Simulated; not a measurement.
Tl, charge +1, triplet (a state made from the parent by changing its charge; the spin is typed, not shown lowest) (core potentials on Tl); PBE/def2-SV(P).

The input:
Input:
```yaml
crystal:
  periodic: [false, false, false]
  atoms:
    - {symbol: Tl, position_ang: [0.00000000, 0.00000000, 0.00000000]}
basis:
  gaussian:
    orbitals: def2-SV_P_.json
hamiltonian:
  xc: pbe
total_charge: 1
magnetization: {spin_polarized: false, initial_magnetization: 2}
```
The basis file holds def2-SV(P) in the JSON format of the Basis Set Exchange.

What the program printed (banner, timings and long lists left out):

```
Functional definition: PBE
292 factors; their error is unknown
mean field evaluation 1: about -4681.8676 eV, gradient 4.2e0 eV
mean field evaluation 2: about -4681.8443 eV, gradient 3.5e0 eV
mean field evaluation 4: about -4681.9099 eV, gradient 1.3e0 eV
mean field evaluation 8: about -4681.9099 eV, gradient 1.3e0 eV
mean field evaluation 16: about -4681.8676 eV, gradient 4.2e0 eV
mean field evaluation 32: about -4681.9363 eV, gradient 1.4e-1 eV
mean field -4681.93302515 eV, -172.0578651461 hartree, gradient 8.6e-5 eV, S^2 2.000000; 4 other end points of the search recorded, 0 dependent functions left out
reference -4681.93305967 eV, -172.0578664146 hartree; 11, 9 occupied and 15, 17 virtual orbitals, 292 factors
Total energy: -4681.93305967 eV, -172.0578664146 hartree
```
